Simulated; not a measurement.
Consider the redistribution: `N[SiH2][SiH2]N` + `C=[N][SnH2][CH3]` → `[CH3][SnH2][SiH2]N` + `C=N[SiH2]N`.

Isolated molecules relaxed with PBE0-D4/def2-TZVP; ΔE leaves out vibrations. CBS: MP2 limit from def2 TZ/QZ plus the TZ coupled-cluster correction, frozen cores. DFT in def2-TZVPP. B3LYP here is the variant with VWN-RPA as its local correlation; programs differ in this. Elements past krypton have def2 core potentials. For Sn outer-core shells are correlated without core-valence functions, which leaves a few kJ/mol of doubt a bond. Each species was taken in one conformer, which may not be the lowest.

(1) Is it downhill or uphill in electronic energy at CCSD(T)/CBS, and by how much? (An estimate is asked.)

(2) What do these levels give: PBE-D4, ωB97X-V, PBE, B3LYP, HF/def2-TZVPP, MP2/CBS(def2)? (Best estimate.)

Largest T1 diagnostic among the species: 0.013.

Answers

(1) The calculation gave: Downhill: ΔE = -79.4 kJ/mol.

(2) The program gave: PBE-D4 -73.7, ωB97X-V -76.2, PBE -75.5, B3LYP -83.0, HF/def2-TZVPP -89.5, MP2/CBS(def2) -84.4 kJ/mol.

In def2-TZVPP, CCSD(T) changes the Hartree–Fock value by +12.7 kJ/mol (the triples alone add +2.6 kJ/mol) and MP2 changes it by +7.6 kJ/mol. From PBE to PBE0 (25 % exact exchange), in def2-TZVPP and without D4, ΔE moves by −4.8 kJ/mol.

Wall times of runs on species here (10 to 13 atoms): PBE0-D4/def2-TZVPP single point (4 runs), 1.6 to 4.4 s each; wB97X-V/def2-TZVPP single point (4 runs), 3.5 to 12 s each; PBE0-D4/def2-TZVP relaxation (4 runs), 13 to 65 s each; CCSD(T)/def2-TZVPP single point (4 runs), 29 s to 6.3 min each. They ran on 2 to 4 threads of various Arm Neoverse and Intel Xeon processors. The hosts were shared, and the program was a development build.
